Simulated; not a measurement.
CH2BF, SMILES `B[C]F` (charge 0, multiplicity 3).

Cartesian coordinates (Å):
```xyz
5

B     -0.5752    -0.0462     0.0002
C      0.8728    -0.4569     0.0069
F      1.9385     0.2727    -0.0023
H     -1.4102    -0.8931     0.0113
H     -0.8259     1.1235    -0.0160
```
Charge 0, spin multiplicity 3.

Q: Give the CASSCF energy, the corrected energy and the weight of the reference for frozen-core fic-MRCISD+Q@CASSCF(2e,2o)/cc-pVTZ // PBE0-D3(BJ)/def2-TZVP.

A: 
| Item | Result |
|---|---|
| CASSCF energy | -163.1024 Ha |
| corrected energy | -163.5913 Ha |
| weight of the reference | 0.902 |
